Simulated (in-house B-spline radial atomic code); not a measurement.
Configurations of neutral berkelium, with energies counted from [Rn] (5f5/2)6 (5f7/2)3 7s2. Method: Dirac-Hartree-Fock, average of each configuration as written, Fermi nucleus of rms radius 5.81532 fm. Calculated with a radial B-spline atomic code at the basis-set limit. Energies include first-order Breit, QED and recoil terms.

Occupations are held fixed; configurations that lie above the ionisation limit could autoionise.

```
                                                      configuration  E - E(ref) (eV)  highest orbital  its <r> (bohr)
                                         [Rn] (5f5/2)4 (5f7/2)5 7s2           3.9296            7s1/2           4.291
                                [Rn] (5f5/2)3 (5f7/2)6 (5g7/2)1 7s1           9.6192            5g7/2            27.5
                                              [Rn] (5f7/2)8 7s2 9s1           10.442            9s1/2           19.55
[Xe] 4f14 5d10 (5f5/2)6 (5f7/2)3 6s2 (6p1/2)2 (6p3/2)3 7s2 (7d3/2)1           23.217            7d3/2           12.84
 [Xe] 4f14 (5d3/2)3 (5d5/2)6 (5f5/2)5 (5f7/2)4 6s2 6p6 7s2 (9p1/2)1           142.02            9p1/2           23.95
```

(1) Order these further configurations by energy, lowest first.
A. [Rn] (5f5/2)6 (5f7/2)2 7s2 11s1
B. [Rn] (5f5/2)5 (5f7/2)4 7s2
C. [Xe] 4f14 (5d3/2)4 (5d5/2)5 (5f5/2)1 (5f7/2)8 6s2 6p6 7s2 8s1
D. [Rn] (5f5/2)2 (5f7/2)7 7s2
E. [Rn] (5f5/2)5 (5f7/2)3 7s2 (7p3/2)1

(2) How far above the reference does [Xe] 4f14 5d10 (5f5/2)6 (5f7/2)3 6s2 (6p1/2)2 (6p3/2)3 7s2 11s1 lie?

Results:

(1) B (2.2498 eV), E (3.9271 eV), A (4.2643 eV), D (5.5663 eV), C (133.88 eV).

(2) 24.102 eV; its least bound orbital is 11s1/2 with <r> = 47.38 bohr.

Time and hardware: 12 timed runs behind this needed 2.3 to 10 s of wall time each (median 4.8 s), on one thread (processor not recorded).
